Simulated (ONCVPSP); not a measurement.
# Before and after: ONCV potential for Po

Po (Z = 84), optimised norm-conserving Vanderbilt (ONCV), made with ONCVPSP 4.0.1 (PBEsol, scalar-relativistic). Core [Xe] 4f14, reference 5d10 6s2 6p4. Waves: 6s: rc 1.85 bohr, ncon 4, nbas 8, qcut 3.1 1/bohr, 2 projectors, debl 3.9 Ha; 6p: rc 2.45 bohr, ncon 4, nbas 9, qcut 3.5 1/bohr, 2 projectors, debl 0.8 Ha; 5d: rc 1.10 bohr, ncon 4, nbas 9, qcut 7.6 1/bohr, 3 projectors, debl 3.3 Ha. Local part: polynomial inside 0.85 bohr (lpopt 5, dvloc0 4 Ha). Core correction: Teter function, fcfact 5, rcfact 1.1.

Change: all radii but the core radius scaled by about 1.14 (s 2.12, p 2.80, d 1.26 bohr); local potential polynomial inside 0.98 bohr (lpopt 5, dvloc0 4 Ha).

Cutoffs: the cutoffs (Ha) at which the residual kinetic energy of the hardest occupied pseudo-wave falls to 1 and 0.1 mHa per electron; they do not see the model core or the augmentation charge, which bear on the density cutoff. Errors are all-electron minus pseudo energies relative to the spin-unpolarised reference configuration.

How do hardness, ghosts and transferability respond?

The potential gets softer (36 Ha and 101 Ha → 28 Ha and 39 Ha); both files keep a bound ghost (p, s); of the 4 tests that both files solve, the error grows in 3 and shrinks in 1 by more than 15 % and 0.3 meV (median size 12.4 → 18.6 meV). A larger radius leaves more room for a smooth pseudo-wave, so fewer plane waves are needed.

```csv
quantity,base,changed
"cutoff, loose",36 Ha,28 Ha
"cutoff, tight",101 Ha,39 Ha
loose cutoff by channel,"s 36 Ha, p 5.4 Ha, d 27 Ha","s 28 Ha, p 4.2 Ha, d 27 Ha"
bound ghosts,"s, p","s, p"
GHOST(+) flags under 300 eV,s at 100.6 eV,s at 147.6 eV
"error for 5d10 6s2 6p3, meV [ΔE 9.25 eV]",-5.4,-7.0
"error for 5d10 6s2 6p2, meV [ΔE 26.30 eV]",-19,-30
"error for 5d10 6s2 6p1, meV [ΔE 51.86 eV]",-47,-85
"error for 5d10 6s1 6p4, meV [ΔE 21.44 eV]",-2.0,-0.4
"rms error of d²Exc/dni dnj with the model core, mHa",2.35,2.37
```

 A true bound ghost makes a file unfit for plane-wave use even where its test errors are small: the radial tests pick states by their node count and pass the ghost by.

Cost: of two timed runs behind this, the shorter needed 8.7 s of wall time and the longer 9.3 s, on one thread (processor not recorded).
